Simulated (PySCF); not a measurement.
# MRb for M along the halogens

PBE0 with double-zeta basis sets in PySCF, for the lowest determinant that a PBE0 search found; no spin–orbit coupling. De refers to high-spin ground-configuration atoms. A positive dipole means M(−)Rb(+).

| M | basis | state (unpaired electrons) | Re (Å) | ωe (cm⁻¹) | De (eV) | μ (D) |
| --- | --- | --- | --- | --- | --- | --- |
| F | def2-SVP | singlet (closed shell) | 2.300 | 398 | 4.33 | 8.42 |
| Cl | def2-SVP | singlet (closed shell) | 2.815 | 244 | 4.11 | 10.34 |
| Br | def2-SVP | singlet (closed shell) | 2.990 | 173 | 3.83 | 10.99 |
| I | def2-SVP | singlet (closed shell) | 3.229 | 137 | 3.38 | 11.82 |
| At | def2-SVP | singlet (closed shell) | 3.315 | 120 | 3.13 | 11.73 |

Problem. By what factor does the well depth vary along the series?

Solution. At PBE0 it runs from 3.13 eV (RbAt) to 4.33 eV (RbF), a factor of 1.38.

Down a group the atoms grow and get heavier, so bonds lengthen and wavenumbers fall; this series shows no clear exception.

Spin–orbit coupling is left out, which matters for elements this heavy, above all for dissociation energies.
